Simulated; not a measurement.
Correlation energies from several functionals, in hartree. Species: Bi [Hg] 6p3; Rb+ [Kr]; Mc [Rn] 5f14 6d10 7s2 7p3; S9+ [He] 2s2 2p3; No [Rn] 5f14 7s2. Calculated with a radial shooting solver on a logarithmic mesh with Libxc functionals: non-relativistic Kohn-Sham, exchange-only PBE, spin-polarised, spherical densities, point nucleus. Every spin shell is full or empty, so the densities are truly spherical. Functionals are evaluated on that one density, not self-consistently.

functional,Bi,Rb+,Mc,S9+,No
PW92,-8.6246,-3.3251,-12.514,-0.61030,-10.970
VWN5,-8.6599,-3.3400,-12.562,-0.61349,-11.013
Chachiyo,-8.5303,-3.2776,-12.392,-0.59129,-10.860
PBEsol,-5.6938,-2.0434,-8.4569,-0.26137,-7.3589
P86,-5.7189,-2.0355,-8.5126,-0.26840,-7.4023
PW91,-5.4571,-1.9414,-8.1330,-0.25161,-7.0689
AM05,-8.1333,-3.0747,-11.882,-0.54684,-10.391
OP (B88),-4.3832,-1.7147,-6.3034,-0.26029,-5.5633
TPSS,-5.0837,-1.7934,-7.6067,-0.21922,-6.6087
SCAN,-5.1200,-1.7828,-7.6662,-0.21865,-6.6865
r2SCAN,-5.1377,-1.7977,-7.6682,-0.22057,-6.6930
Tao-Mo,-4.9729,-1.7115,-7.4813,-0.18711,-6.4925

Timing: 5 timed runs behind this took 0.13 to 0.53 s of wall time each (median 0.45 s), on one thread (processor not recorded).
